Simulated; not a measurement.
Es39+, configuration [Kr] 4d10 4f14. Method: Dirac Kohn-Sham, PBE, spin-unpolarised, spherical densities, point nucleus; computed with a radial shooting solver on a logarithmic mesh with Libxc functionals.

Unscreened Slater integrals over Kohn-Sham orbitals (hartree). Large and small components are both included. Empty in this configuration: 5s1/2.

integral           value
F0(4f7/2,4f7/2)   3.0346
F2(4f7/2,4f7/2)   1.6006
F4(4f7/2,4f7/2)   1.0426
F6(4f7/2,4f7/2)  0.76215
F0(4f7/2,4f5/2)   3.0578
F2(4f7/2,4f5/2)   1.6094
F4(4f7/2,4f5/2)   1.0475
G2(4f7/2,4f5/2)   1.5899
G4(4f7/2,4f5/2)   1.0354
G6(4f7/2,4f5/2)  0.75684
F0(4f7/2,4d5/2)   2.9125
F2(4f7/2,4d5/2)   1.4502
F4(4f7/2,4d5/2)  0.94070
G1(4f7/2,4d5/2)   1.5189
G3(4f7/2,4d5/2)   1.0351
G5(4f7/2,4d5/2)  0.75648
F0(4f7/2,4d3/2)   2.9637
F2(4f7/2,4d3/2)   1.4839
G3(4f7/2,4d3/2)   1.0696
G5(4f7/2,4d3/2)  0.77887
F0(4f7/2,5s1/2)   2.0341
G3(4f7/2,5s1/2)  0.23736
F0(4f5/2,4f5/2)   3.0817
F2(4f5/2,4f5/2)   1.6191
F4(4f5/2,4f5/2)   1.0532
F0(4f5/2,4d5/2)   2.9324
F2(4f5/2,4d5/2)   1.4505
F4(4f5/2,4d5/2)  0.93789
G1(4f5/2,4d5/2)   1.4999
G3(4f5/2,4d5/2)   1.0229
G5(4f5/2,4d5/2)  0.74770
F0(4f5/2,4d3/2)   2.9849
F2(4f5/2,4d3/2)   1.4858
G1(4f5/2,4d3/2)   1.5851
G3(4f5/2,4d3/2)   1.0720
F0(4f5/2,5s1/2)   2.0408
G3(4f5/2,5s1/2)  0.23197
F0(4d5/2,4d5/2)   2.8488
F2(4d5/2,4d5/2)   1.4514
F4(4d5/2,4d5/2)  0.98364
F0(4d5/2,4d3/2)   2.8943
F2(4d5/2,4d3/2)   1.4688
G2(4d5/2,4d3/2)   1.4551
G4(4d5/2,4d3/2)  0.98663
F0(4d5/2,5s1/2)   2.0131
G2(4d5/2,5s1/2)  0.25812
F0(4d3/2,4d3/2)   2.9430
F2(4d3/2,4d3/2)   1.4915
F0(4d3/2,5s1/2)   2.0276
G2(4d3/2,5s1/2)  0.24166
F0(5s1/2,5s1/2)   1.7048

The run behind this took 0.2 s on one thread (processor not recorded).
